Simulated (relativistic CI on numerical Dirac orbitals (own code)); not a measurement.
## Energy levels of Lv¹³⁺

These numbers are calculated, not measured: Dirac-Coulomb-Breit CI, KLI orbitals optimised for each configuration, model QED, unscaled Slater integrals (own radial code, finite nucleus).

Configurations in the expansion (outside the closed core [Xe] 4f14 5d10 5f14 6s2): 6p⁶6d³, 6p⁶6d²7s, 6p⁶6d²6f, 6p⁵6d⁴, 6p⁶6d²7p, 6p⁶6d7s7p, 6p⁶6d6f7s, 6p⁶6d²6g, 6p⁶6d²5g, 6p⁶6d²7d, 6p⁶6d7s², 6p⁶6f7s², 6p⁶7s²7p, 6p⁶6g7s², 6p⁶5g7s², 6p⁶6d6f², 6p⁶6f²7s, 6p⁶6f³, 6p⁶6f²7p, 6p⁶6f²6g, 6p⁶5g6f², 6p⁶6d5g², 6p⁶5g²7s, 6p⁶5g²6f, 6p⁶5g²7p, 6p⁶5g²6g, 6p⁶5g³, 6p⁶6d5g7s, 6p⁶5g6f7s, 6p⁶5g7s7p, 6p⁶5g6g7s, 6p⁶6d7p², 6p⁶7s7p², 6p⁶6f7p², 6p⁶7p³, 6p⁶6g7p², 6p⁶5g7p². Double excitations out of closed p, d and f shells are left out; levels of such configurations are missing from the list, as are those of other unlisted configurations, and high levels can miss mixing partners. These lack a partner that the ground configuration has and come out too high: 6p⁶6d²7d.

The lowest level is 6p⁶6d³ ⁴F3/2, with 49 % of that term; Hund's rules for 6p⁶6d³ give ⁴F with J = 3/2, in agreement.

| No. | Configuration | Term | J | E (eV) | % | Landé g | jj configuration (%) |
| --- | --- | --- | --- | --- | --- | --- | --- |
| 1 | 6p⁶6d³ | ⁴F | 3/2 | 0.0000 | 49 | 0.700 | 6d3/2^3 (97) |
| 2 | 6p⁶6d³ | ⁴F | 5/2 | 6.1991 | 84 | 1.057 | 6d3/2^2 6d5/2 (98) |
| 3 | 6p⁶6d³ | ⁴P | 3/2 | 7.0505 | 38 | 1.194 | 6d3/2^2 6d5/2 (98) |
| 4 | 6p⁶6d³ | ²G | 7/2 | 7.7461 | 47 | 1.059 | 6d3/2^2 6d5/2 (95) |
| 5 | 6p⁶6d³ | ⁴P | 1/2 | 7.7837 | 57 | 1.812 | 6d3/2^2 6d5/2 (99) |
| 6 | 6p⁶6d³ | ²H | 9/2 | 7.9213 | 43 | 1.054 | 6d3/2^2 6d5/2 (98) |
| 7 | 6p⁶6d³ | ⁴P | 5/2 | 11.0493 | 42 | 1.295 | 6d3/2^2 6d5/2 (90) |
| 8 | 6p⁶6d³ | ⁴F | 7/2 | 13.8009 | 61 | 1.108 | 6d3/2 6d5/2^2 (97) |
| 9 | 6p⁶6d³ | ⁴F | 9/2 | 14.5208 | 52 | 1.141 | 6d3/2 6d5/2^2 (96) |
| 10 | 6p⁶6d³ | ⁴P | 3/2 | 15.0296 | 42 | 1.138 | 6d3/2 6d5/2^2 (99) |
| 11 | 6p⁶6d³ | ²P | 1/2 | 15.2764 | 56 | 1.523 | 6d3/2 6d5/2^2 (99) |
| 12 | 6p⁶6d³ | ²D | 5/2 | 15.8932 | 40 | 1.253 | 6d3/2 6d5/2^2 (90) |
| 13 | 6p⁶6d³ | ²H | 11/2 | 16.0564 | 100 | 1.090 | 6d3/2 6d5/2^2 (100) |
| 14 | 6p⁶6d³ | ²D | 5/2 | 16.8941 | 46 | 1.113 | 6d3/2 6d5/2^2 (95) |
| 15 | 6p⁶6d³ | ²F | 7/2 | 17.1822 | 81 | 1.101 | 6d3/2 6d5/2^2 (97) |
| 16 | 6p⁶6d³ | ²D | 3/2 | 19.6187 | 68 | 0.953 | 6d3/2 6d5/2^2 (87) |
| 17 | 6p⁶6d³ | ²G | 9/2 | 21.9946 | 52 | 1.156 | 6d5/2^3 (97) |
| 18 | 6p⁶6d³ | ²D | 3/2 | 23.8320 | 54 | 1.075 | 6d5/2^3 (87) |
| 19 | 6p⁶6d³ | ²D | 5/2 | 25.3474 | 61 | 1.166 | 6d5/2^3 (94) |
| 20 | 6p⁶6d²7s | ⁴F | 3/2 | 30.2487 | 80 | 0.490 | 6d3/2^2 7s (97) |
| 21 | 6p⁶6d²7s | ⁴F | 5/2 | 31.2068 | 48 | 1.042 | 6d3/2^2 7s (95) |
| 22 | 6p⁶6d²7s | ⁴P | 1/2 | 33.9661 | 63 | 2.264 | 6d3/2^2 7s (94) |
| 23 | 6p⁶6d²7s | ⁴F | 7/2 | 37.4551 | 89 | 1.223 | 6d3/2 6d5/2 7s (98) |
| 24 | 6p⁶6d²7s | ⁴F | 5/2 | 38.1542 | 48 | 1.127 | 6d3/2 6d5/2 7s (96) |
| 25 | 6p⁶6d²7s | ⁴P | 3/2 | 38.9933 | 85 | 1.575 | 6d3/2 6d5/2 7s (99) |
| 26 | 6p⁶6d²7s | ²F | 5/2 | 39.6255 | 49 | 1.174 | 6d3/2 6d5/2 7s (99) |
| 27 | 6p⁶6d²7s | ²G | 9/2 | 39.6323 | 56 | 1.208 | 6d3/2 6d5/2 7s (93) |
| 28 | 6p⁶6d²7s | ²P | 3/2 | 40.6065 | 42 | 1.069 | 6d3/2 6d5/2 7s (93) |
| 29 | 6p⁶6d²7s | ²G | 7/2 | 40.7127 | 72 | 0.959 | 6d3/2 6d5/2 7s (99) |
| 30 | 6p⁶6d²7s | ²P | 1/2 | 41.3993 | 74 | 1.150 | 6d3/2 6d5/2 7s (95) |
| 31 | 6p⁶6d²7s | ⁴F | 9/2 | 45.7509 | 56 | 1.236 | 6d5/2^2 7s (93) |
| 32 | 6p⁶6d²7s | ²D | 5/2 | 46.9797 | 51 | 1.341 | 6d5/2^2 7s (99) |
| 33 | 6p⁶6d²7s | ²F | 7/2 | 47.4383 | 63 | 1.085 | 6d5/2^2 7s (98) |
| 34 | 6p⁶6d²7p | ⁴G° | 5/2 | 47.7347 | 53 | 0.744 | 6d3/2^2 7p1/2 (98) |
| 35 | 6p⁶6d²7s | ²P | 3/2 | 48.3874 | 55 | 1.129 | 6d5/2^2 7s (95) |
| 36 | 6p⁶6d²7p | ²D° | 3/2 | 49.4421 | 41 | 0.778 | 6d3/2^2 7p1/2 (96) |
| 37 | 6p⁶6d²7s | ²S | 1/2 | 50.9176 | 72 | 1.921 | 6d5/2^2 7s (97) |
| 38 | 6p⁶6d²7p | ⁴D° | 1/2 | 51.6154 | 41 | 0.649 | 6d3/2^2 7p1/2 (96) |
| 39 | 6p⁶6d²7p | ⁴G° | 7/2 | 55.5610 | 56 | 1.019 | 6d3/2 6d5/2 7p1/2 (98) |
| 40 | 6p⁶6d²7p | ⁴F° | 5/2 | 55.8075 | 35 | 1.097 | 6d3/2 6d5/2 7p1/2 (98) |
| 41 | 6p⁶6d²7p | ⁴D° | 3/2 | 56.8749 | 30 | 1.189 | 6d3/2 6d5/2 7p1/2 (97) |
| 42 | 6p⁶6d²7p | ⁴P° | 1/2 | 57.2460 | 46 | 1.762 | 6d3/2 6d5/2 7p1/2 (98) |
| 43 | 6p⁶6d²7p | ²H° | 9/2 | 57.5390 | 46 | 1.041 | 6d3/2 6d5/2 7p1/2 (95) |
| 44 | 6p⁶6d²7p | ²D° | 5/2 | 57.5860 | 26 | 1.117 | 6d3/2 6d5/2 7p1/2 (96) |
| 45 | 6p⁶6d²7p | ⁴D° | 3/2 | 58.2448 | 34 | 1.320 | 6d3/2 6d5/2 7p1/2 (95) |

Energies count from the lowest computed level; ° marks odd parity. Filled j subshells are mostly left out of the jj labels.

The mean weight of the leading LS term, summed over parents, in these 45 levels is 55 %, and that of the leading jj configuration (from the same eigenvectors) 96 %, so jj coupling describes them better and the LS labels are nominal.

At this charge energies of transitions that change n are usually good to better than 1 %, and those within a shell (Δn = 0) to a few per cent. Terms inside the open d or f shell come out 10 to 20 % too wide with unscaled integrals. Levels and lines within the n = 5 or 6 shells can be off by up to 10 % or somewhat more, and those that change n by about 2 %, since core polarisation is missing.

LS names give the leading component of a level, which can be under half, so a name can repeat, a term be missing and a line seem to break the LS rules.

Timing: the run behind this needed 9.1 s on one thread of Arm Neoverse N1. The host was shared with other jobs.
